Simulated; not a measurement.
System: C₂H₉Si₂, net charge 0, doublet state. It need not be the lowest isomer of its formula. 
Coordinates optimised at B3LYP-D3(BJ)/def2-TZVP:
```
C
H 1 1.0942
H 1 1.0942 2 106.81
Si 1 1.8768 2 108.84 3 -117.36
H 4 1.4826 1 110.28 2 -62.11
H 4 1.4826 5 108.43 1 120.84
H 4 1.4836 5 108.38 6 117.45
Si 1 1.8842 2 108.62 3 116.99
H 8 1.4841 1 108.51 2 -178.89
H 8 1.4841 9 108.79 1 117.87
C 8 1.8435 9 109.42 10 119.49
H 11 1.0845 8 122.76 9 31.77
H 11 1.0845 12 114.42 8 -177.55
```
Charge 0, spin multiplicity 2.

Basis-set convergence of Hartree-Fock and CCSD correlation energies (hartree) with the program. Cores are frozen in the correlated levels unless marked. UHF or UKS for open shells. No spin-orbit coupling. Non-relativistic.

| basis | functions | E(HF) | E(corr, CCSD) |
|---|---|---|---|
| aug-cc-pV(D+d)Z | 191 | -658.82679 | -0.56339 |
| aug-cc-pV(T+d)Z | 409 | ___ | ___ |

### Question
What belongs in the gaps?

### Answer

- aug-cc-pV(T+d)Z, E(HF): -658.87364
- aug-cc-pV(T+d)Z, E(corr, CCSD): -0.65292
